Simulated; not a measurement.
Molecular dynamics of C3H4BFO2

input.yaml

```yaml
crystal:
  periodic: [false, false, false]
  atoms:
    - { symbol: C, position_ang: [-0.060577, -1.76164, -1.135058] }
    - { symbol: O, position_ang: [-0.233658, -0.3112, -1.22119] }
    - { symbol: B, position_ang: [-0.052922, 0.381769, -0.084658] }
    - { symbol: O, position_ang: [0.284298, -0.069412, 1.231331] }
    - { symbol: C, position_ang: [0.215318, 1.368799, 1.609601] }
    - { symbol: C, position_ang: [-0.103905, 1.8946, 0.403366] }
    - { symbol: F, position_ang: [-0.331016, 3.155462, -0.026802] }
    - { symbol: H, position_ang: [-0.984349, -2.246192, -1.502665] }
    - { symbol: H, position_ang: [0.779668, -2.057686, -1.790945] }
    - { symbol: H, position_ang: [0.145276, -2.101814, -0.103477] }
    - { symbol: H, position_ang: [0.407366, 1.690314, 2.641096] }
basis:
  gaussian: { orbitals: STO-3G }
hamiltonian:
  xc: pbe0
md:
  timestep: 0.5
  n_steps: 300
  ensemble: nve
  temperature: 300.0
  initial_velocities: maxwell_boltzmann
  seed: 313670
scf:
  lower_state_search: "off"
```

Run as:

```bash
$ dft run input.yaml --threads 1 --pin off --max-ram 2048MiB --backend cpu --events-out ev --progress --plain --runs-dir out
```

It starts from a relaxed structure.

Output, in part (step lines, the closing report, with atoms numbered from 0):

```
md step     0: t =     0.00 fs  T =   300.0 K  F+E_penalty+E_count = -10510.66269296 eV  E_kin = 0.349002 eV  conserved = -10510.31369096 eV  (15 SCF iters)
md step     1: t =     0.50 fs  T =   295.7 K  F+E_penalty+E_count = -10510.65770000 eV  E_kin = 0.344045 eV  conserved = -10510.31365541 eV  (22 SCF iters)
md step     2: t =     1.00 fs  T =   283.9 K  F+E_penalty+E_count = -10510.64381920 eV  E_kin = 0.330288 eV  conserved = -10510.31353129 eV  (22 SCF iters)
md step     3: t =     1.50 fs  T =   266.2 K  F+E_penalty+E_count = -10510.62306994 eV  E_kin = 0.309718 eV  conserved = -10510.31335172 eV  (22 SCF iters)
md step     4: t =     2.00 fs  T =   245.1 K  F+E_penalty+E_count = -10510.59833937 eV  E_kin = 0.285179 eV  conserved = -10510.31316013 eV  (22 SCF iters)
md step     5: t =     2.50 fs  T =   223.2 K  F+E_penalty+E_count = -10510.57269309 eV  E_kin = 0.259695 eV  conserved = -10510.31299795 eV  (22 SCF iters)
md step     6: t =     3.00 fs  T =   202.7 K  F+E_penalty+E_count = -10510.54871824 eV  E_kin = 0.235824 eV  conserved = -10510.31289392 eV  (22 SCF iters)
md step     7: t =     3.50 fs  T =   185.0 K  F+E_penalty+E_count = -10510.52806897 eV  E_kin = 0.215211 eV  conserved = -10510.31285790 eV  (22 SCF iters)
[... lines left out ...]
md step   297: t =   148.50 fs  T =   128.6 K  F+E_penalty+E_count = -10510.46241762 eV  E_kin = 0.149572 eV  conserved = -10510.31284562 eV  (22 SCF iters)
md step   298: t =   149.00 fs  T =   139.7 K  F+E_penalty+E_count = -10510.47549902 eV  E_kin = 0.162495 eV  conserved = -10510.31300390 eV  (22 SCF iters)
md step   299: t =   149.50 fs  T =   152.3 K  F+E_penalty+E_count = -10510.49040126 eV  E_kin = 0.177208 eV  conserved = -10510.31319285 eV  (22 SCF iters)
md step   300: t =   150.00 fs  T =   164.0 K  F+E_penalty+E_count = -10510.50416874 eV  E_kin = 0.190818 eV  conserved = -10510.31335037 eV  (22 SCF iters)
Total energy: -10510.50418568 eV, -386.2539045483 hartree
Atom 0 at    -0.050410    -1.727883    -1.223203 Å, force     0.044841     0.255406    -0.315031 eV/Å
Atom 1 at    -0.220962    -0.282730    -1.179105 Å, force    -0.093886     0.255821     0.319362 eV/Å
Atom 2 at    -0.082945     0.368436    -0.008668 Å, force     0.264535    -0.092941    -0.806477 eV/Å
Atom 3 at     0.268311    -0.083415     1.299206 Å, force    -0.069555     0.590074    -0.110716 eV/Å
Atom 4 at     0.253806     1.373779     1.640136 Å, force    -1.205167     0.859977    -1.081602 eV/Å
Atom 5 at    -0.114441     1.903615     0.413976 Å, force     0.760347    -2.165385     1.429504 eV/Å
Atom 6 at    -0.329291     3.113758    -0.113219 Å, force    -0.083639     0.669159     0.136725 eV/Å
Atom 7 at    -1.042934    -2.202828    -1.211799 Å, force    -0.143828    -0.231826     0.071311 eV/Å
Atom 8 at     0.437247    -1.942365    -2.186842 Å, force     0.038997    -0.221717    -0.154084 eV/Å
Atom 9 at     0.577184    -2.131142    -0.416108 Å, force     0.037529    -0.009902     0.320912 eV/Å
Atom 10 at     0.263925     1.691349     2.687329 Å, force     0.449825     0.091333     0.190097 eV/Å
Dipole moment:    -0.023010    -0.278923    -0.092998 e Å
```

The steps, from the saved trajectory:

```
time (fs)  T (K)  potential energy less start (eV)  conserved less start (meV/atom)
      0.0    300                             0.000                             0.00
      5.0    150                             0.175                             0.06
     10.0    129                             0.199                             0.03
     15.0    114                             0.217                             0.05
     20.0    178                             0.142                             0.04
     25.0    201                             0.116                             0.03
     30.0    151                             0.174                             0.05
     35.0    132                             0.196                             0.04
     40.0    133                             0.195                             0.05
     45.0    139                             0.188                             0.04
     50.0    147                             0.179                             0.05
     55.0    190                             0.128                             0.03
     60.0    171                             0.150                             0.04
     65.0    108                             0.224                             0.06
     70.0    132                             0.196                             0.03
     75.0    143                             0.184                             0.06
     80.0    236                             0.075                             0.01
     85.0    125                             0.205                             0.06
     90.0    135                             0.192                             0.03
     95.0    143                             0.183                             0.05
    100.0    223                             0.090                             0.01
    105.0    156                             0.168                             0.05
    110.0    141                             0.185                             0.04
    115.0    140                             0.187                             0.04
    120.0    174                             0.147                             0.04
    125.0    186                             0.133                             0.02
    130.0    109                             0.223                             0.05
    135.0    160                             0.163                             0.02
    140.0    128                             0.200                             0.04
    145.0    133                             0.195                             0.04
    150.0    164                             0.159                             0.03
```

All steps were run. The conserved energy stayed within 0.09 meV per atom of its start (net change 0.031 meV per atom), so the integration is sound. The temperature averaged 0.50 of the 300 K drawn at the start: a run that starts near a minimum puts about half its kinetic energy into the potential. A run of 0.15 ps of so small a system gives no equilibrium averages. Limits of this set-up: minimal basis.

The same pairs are bonded in the first frame and the last. Pairs count as bonded within 1.25 times the sum of covalent radii (0.12 Å more for H–H).

Last frame:

```xyz
11
Properties=species:S:1:pos:R:3
C -0.050 -1.728 -1.223
O -0.221 -0.283 -1.179
B -0.083 0.368 -0.009
O 0.268 -0.083 1.299
C 0.254 1.374 1.640
C -0.114 1.904 0.414
F -0.329 3.114 -0.113
H -1.043 -2.203 -1.212
H 0.437 -1.942 -2.187
H 0.577 -2.131 -0.416
H 0.264 1.691 2.687
```

Run time: 8.2 min on 1 CPU thread of a shared host.
